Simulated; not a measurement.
Consider the atomization: `[OH][GeH2][CH2][GeH2][OH]` → C• + 2 Ge• + 8 H• + 2 O•.

Calculated with an electronic-structure code (gas phase, PBE0-D4/def2-TZVP geometries, no zero-point term in ΔE). CCSD(T)/CBS is the MP2 limit (def2-TZVPP, def2-QZVPP) plus CCSD(T) − MP2 in def2-TZVPP, frozen cores. This one scheme is used for every species, atoms too. Functionals use def2-TZVPP. No spin–orbit coupling; open shells (•) take unrestricted orbitals. Spin–orbit coupling would lower the free atoms: a little for C, O; clearly for Ge. For Ge outer-core shells are correlated without core-valence functions, so the limit isn't a true one: a few kJ/mol of doubt a bond, and 10 to 20 or more in all where bonds break to atoms. Scalar relativity is left out up to krypton. Each species was taken in one conformer, which may not be the lowest.

```csv
level,ΔE (kJ/mol)
r2SCAN,4304.8
PBE0,4234.1
MP2/def2-TZVPP,4290.0
SCS-MP2/def2-QZVPP,4343.1
```

(1) What does CCSD(T)/CBS give? (Best estimate.)

Largest T1 diagnostic among the species: 0.011.

Results:

(1) The calculation gave: +4341.1 kJ/mol. The listed levels differ from it by -36.3, -107.0, -51.1, 2.0 kJ/mol.

In def2-TZVPP, CCSD(T) changes the Hartree–Fock value by +1196.1 kJ/mol (the triples alone add +63.6 kJ/mol) and MP2 changes it by +1240.6 kJ/mol; breaking electron pairs costs correlation energy, which Hartree–Fock lacks. From PBE to PBE0 (25 % exact exchange), in def2-TZVPP and without D4, ΔE moves by −64.3 kJ/mol: exact exchange takes away binding that semilocal exchange gives to molecules. The D4 term adds +47.7 kJ/mol with B3LYP and +25.2 kJ/mol with PBE0; it sums over pairs of atoms, weighted by their polarisabilities, and B3LYP, whose exchange is more repulsive, gets the larger term.

B3LYP here is the variant with VWN-RPA as its local correlation; programs differ in this.

For atomizations the MP2-based limit and the directly extrapolated one differ by several kJ/mol either way, and by 10 to 25 for some Ge, Se and Sn compounds, so smaller differences from it don't rank the levels.

Wall-clock times of runs on species here (13 atoms): MP2/def2-QZVPP single point, 13 s; PBE0-D4/def2-TZVPP single point, 14 s; CCSD(T)/def2-TZVPP single point, 15 s; PBE0-D4/def2-TZVP relaxation, 1.7 min. They ran on one NVIDIA H100 GPU, with 2 threads of AMD EPYC 7R13. The hosts and some GPUs were shared with other jobs. The program was a development build.
